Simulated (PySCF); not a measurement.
Isomers of [C7H9F3P]+.

All values: PBE0/pcSseg-1 (PySCF) at GFN2-xTB geometries, gas phase, one conformer each.

(1) Rank by HOMO–LUMO gap, highest first.
A. `CC1=CC(C(F)(F)F)=C[P@@H+]1C`
B. `[CH2:1]=[CH:2][P@@H+:3](/[CH:4]=[CH:5]/[CH3:6])[C:7]([F:8])=[C:9]([F:10])[F:11]` (charge +1) with C1–C2–P3–C4 9°, C2–P3–C4–C5 -133°, C2–P3–C7–F8 118°
C. `[CH3:1][P@@+:2]1([C:3]([F:4])=[C:5]([F:6])[F:7])[CH:8]=[CH:9][CH2:10][CH2:11]1` (charge +1) with C1–P2–C3–F4 4°

Results:

(1) C (6.61 eV), B (6.14 eV), A (4.88 eV).

All values together:

| SMILES | HOMO (eV) | LUMO (eV) | lowest IAO charge (e) | highest IAO charge (e) | lowest Hirshfeld charge (e) | highest Hirshfeld charge (e) |
| --- | --- | --- | --- | --- | --- | --- |
| CC1=C[PH2+]C(C)=C1C(F)(F)F | -12.05 | -7.22 | -0.442 (C) | +0.925 (P) | -0.108 (C) | +0.477 (P) |
| C=C[P@@H+](/C=C/C)C(F)=C(F)F | -11.94 | -5.80 | -0.443 (C) | +1.077 (P) | -0.101 (C) | +0.440 (P) |
| C[P@@+]1(C(F)=C(F)F)C=CCC1 | -12.05 | -5.44 | -0.640 (C) | +1.192 (P) | -0.120 (C) | +0.456 (P) |
| CC1=CC(C(F)(F)F)=C[P@@H+]1C | -12.09 | -7.20 | -0.631 (C) | +1.059 (P) | -0.105 (C) | +0.481 (P) |

Conformers: `[CH2:1]=[CH:2][P@@H+:3](/[CH:4]=[CH:5]/[CH3:6])[C:7]([F:8])=[C:9]([F:10])[F:11]` (charge +1) with C1–C2–P3–C4 9°, C2–P3–C4–C5 -133°, C2–P3–C7–F8 118°; `[CH3:1][P@@+:2]1([C:3]([F:4])=[C:5]([F:6])[F:7])[CH:8]=[CH:9][CH2:10][CH2:11]1` (charge +1) with C1–P2–C3–F4 4°.

Cost: 4 timed runs behind this (PBE0/pcSseg-1 NMR shielding; inputs of 20 atoms) took 60 s to 2.7 min of wall time each, on one thread of Arm Neoverse N1 or Arm Neoverse V2 (where recorded). Some hosts were shared with other jobs, which can slow a run.
